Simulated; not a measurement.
Cost and result for the atomization energy of `[CH3][Al]1[CH2][SnH2]1` (11 atoms, 11 bonds).

```csv
atom,x (Å),y (Å),z (Å)
C1,-0.172,1.873,1.533
Al2,-0.037,0.363,0.315
C3,0.862,-0.426,-1.187
Sn4,-0.759,-1.904,-0.604
H5,-1.169,2.319,1.477
H6,0.568,2.645,1.307
H7,-0.026,1.543,2.566
H8,1.871,-0.829,-1.076
H9,0.745,-0.009,-2.189
H10,-1.825,-2.156,-1.919
H11,-0.056,-3.418,-0.224
```

Total charge 0; spin multiplicity 1. Correlated methods include outer-core shells of Sn, which these sets cover unevenly. Sn: def2 effective core potential. The geometry is a stationary point of PBE0-D4/def2-TZVP. Program: an electronic-structure code. All runs use 4 threads of an Intel Xeon 6975P-C on a shared host. Times are those of one run each, without the atoms' runs, and a repeat can differ threefold. Electronic energies, without spin–orbit coupling; frozen cores. CCSD(T)/CBS adds CCSD(T) − MP2 in def2-TZVPP to the MP2 limit, and its time is that of the two runs behind it. T1 = 0.013. With those shells the extrapolation isn't a true limit. B3LYP takes the VWN-RPA correlation (the form of Gaussian; ORCA's B3LYP/G).

CCSD(T)/CBS is a level of theory with its own doubt, some kJ/mol a heavy atom from the limit and from the frozen cores, so smaller differences don't rank the functionals.

| level | functions | wall time | atomization (kJ/mol) | difference from CCSD(T)/CBS | per bond |
| --- | --- | --- | --- | --- | --- |
| revPBE-D4/def2-TZVPP | 252 | 1.1 s | 3408.7 | -65.6 | -6.0 |
| BLYP-D4/def2-TZVPP | 252 | 1.2 s | 3414.8 | -59.5 | -5.4 |
| PBE-D4/def2-TZVPP (with forces) | 252 | 1.4 s | 3488.1 | 13.8 | 1.3 |
| PBE0-D4/def2-TZVPP | 252 | 1.7 s | 3454.3 | -20.0 | -1.8 |
| CAM-B3LYP-D4/def2-TZVPP | 252 | 2.1 s | 3454.1 | -20.2 | -1.8 |
| B3LYP-D4/def2-TZVPP (with forces) | 252 | 2.8 s | 3442.0 | -32.3 | -2.9 |
| CCSD(T)/def2-SVP | 107 | 2.9 s | 3257.2 | -217.1 | -19.7 |
| PBE-QIDH/def2-TZVPP | 252 | 3.2 s | 3437.6 | -36.7 | -3.3 |
| ωB97X-V/def2-TZVPP | 252 | 4.3 s | 3468.5 | -5.8 | -0.5 |
| ωB97M-V/def2-TZVPP (with forces) | 252 | 6 s | 3457.6 | -16.7 | -1.5 |
| MP2/def2-QZVPP | 476 | 12 s | 3439.3 | -35.0 | -3.2 |
| CCSD(T)/def2-TZVPP | 252 | 38 s | 3386.3 | -88.0 | -8.0 |
| CCSD(T)/CBS(def2) | – | 50 s | 3474.3 | 0.0 | 0.0 |

From r2SCAN to r2SCAN0 (25 % exact exchange), in def2-TZVPP and without D4, the atomization energy moves by −38.2 kJ/mol: exact exchange takes away binding that semilocal exchange gives to molecules. Leaving LDA and LC-ωPBE aside and taking each functional with its dispersion term where it has one, the values, not all of them listed here, spread over 127.1 kJ/mol, from BHLYP-D4 to B97M-V. LDA lies +451.1 kJ/mol from PBE without D4, its usual overbinding. The D4 term adds +33.9 kJ/mol with B3LYP and +17.9 kJ/mol with PBE0; it sums over pairs of atoms, weighted by their polarisabilities, and B3LYP, whose exchange is more repulsive, gets the larger term.

Spin–orbit coupling would lower the free Sn atoms strongly, and the atomization energy with them, by more than many differences here. For some Ge, Se and Sn compounds the MP2-based and the directly extrapolated limit differ by 10 to 25 kJ/mol.
